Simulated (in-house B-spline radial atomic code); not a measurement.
Removing one electron from Db95+

Closed shell [He] 2s2 2p6. Computed with a B-spline radial code for spherical atoms: Koopmans values of Dirac-Hartree-Fock plus a diagonal self-energy, in second order or with its direct term screened (direct RPA, with the hole-particle interaction, or full time-dependent Hartree-Fock), linearised in energy; no-pair Dirac-Coulomb Hamiltonian, finite nucleus. Shifts add to the Koopmans value (the ΔSCF shift is orbital relaxation alone); the final value takes TDHF screening with Breit and QED.

Command:
```bash
python run_mb.py task.json out
```
Settings (nuclear radius in fm, box in bohr, cutoff in hartree):
```
basis_form          2
Z                   105
core_configuration  [He] 2s2 2p6
rms_radius          5.95995
mass_number         268
speed_of_light      137.036
box_radius          1.633
lmax                7
intervals           54
virtual_cutoff      44100.0
```

Run time, properties included: 2.1 s on 1 thread of Intel(R) Xeon(R) 6975P-C, on a shared host.

Energies in eV:

```
subshell  Koopmans  ΔSCF shift  second order  direct RPA  hole-particle    TDHF  Breit + QED     final
   2p3/2  33861.34      -3.131             ?           ?              ?       ?            ?         ?
   2p1/2  41672.92      -6.965        -4.495      -4.132         -4.310  -4.343     -175.306  41493.27
   2s1/2  42508.96      -3.854        -4.771      -4.452         -4.648  -4.673     -171.743  42332.55
```

Question: What does the self-energy do to 2p3/2?

Answer: It shifts the removal energy by -1.333 eV in second order, -1.202 with direct RPA, -1.273 with the hole-particle term and -1.284 with TDHF screening (quasi-particle weight 1.000); Breit and QED add -81.139 eV. The final value is 33778.92 eV, against 33800 ± 400 eV (NIST, tabulated theory).
